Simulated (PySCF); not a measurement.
## What settings do to a single point of [Ce(H2O)5]3+

The sound run of [Ce(H2O)5]3+ (singlet in the valence; each metal's 4f electrons, 1 of them, lie in its core potential, out of spins and levels) uses PySCF 2.14.0, RKS TPSS, Ce lcecp-1-SVP with ECP47, O def2-SVP, H def2-SVP; non-relativistic Hamiltonian with scalar-relativistic core potentials where named; density fitting; no spin-orbit coupling, grid (50, 194), threshold 1e-8 Eh and 55 cycles, at the relaxed geometry:

```xyz
16

Ce    0.1080    0.0000    0.0000
O    -0.3690    0.0000    2.4281
H    -0.4772    0.7744    3.0310
H    -0.4773   -0.7743    3.0310
O    -0.3690    0.0000   -2.4281
H    -0.4773   -0.7743   -3.0310
H    -0.4772    0.7744   -3.0310
O     2.5518   -0.0001    0.0000
H     3.1672   -0.7746    0.0000
H     3.1673    0.7744    0.0000
O    -0.8868    2.2466    0.0000
H    -0.4382    3.1280    0.0000
H    -1.8484    2.4785    0.0000
O    -0.8869   -2.2465    0.0000
H    -1.8486   -2.4784    0.0000
H    -0.4385   -3.1280    0.0000
```

There Ce1 has a Mulliken charge of 1.59 e and the dipole about the centre of mass is 0.28 D. Each run below changes one thing and starts from free metal ions and neutral atoms unless it says otherwise; with 55 cycles, smearing, a level shift and second-order steps follow where DIIS fails, and their cycles count. Energy shifts count from the sound run. On f atoms grids over 110 angular points are at least (60, 302).

```tsv
change	outcome	cycles	energy shift (eV)	largest force component (eV/Å)	charge on Ce1 (e)	dipole about the centre of mass (D)
start from a density of up to 30 smeared cycles (not counted)	converged	7	0.0000	0.01	1.59	0.28
threshold 0.0001	converged	8	0.0000	0.01	1.59	0.28
grid (30, 86)	converged	11	0.12	0.21	1.58	0.28
O5 put 0.8 Å from Ce1, limit 57 cycles	converged	15	216.80	1014.66	1.27	1.39
```

(1) How does the run with this change end: charge changed by -3, spin kept, limit 67 cycles?

Unsound on purpose, so not properties of the compound: O5 put 0.8 Å from Ce1, limit 57 cycles.

Forces carry noise of the integration grid, about 0.01 to 0.03 eV/Å.

No frequency check is given that shows the relaxed geometry to be a minimum. An lcecp potential fixes the number of 4f electrons, so in runs with it no electron can move into or out of that shell.

## Answers

(1) outcome refused.

Timing: 6 of the runs behind this (PySCF; inputs of 16 atoms) took 7.1 s to 3.8 min of wall time each (median 15 s), on 4 threads of Arm Neoverse V1. The hosts were shared, so the times are rough.
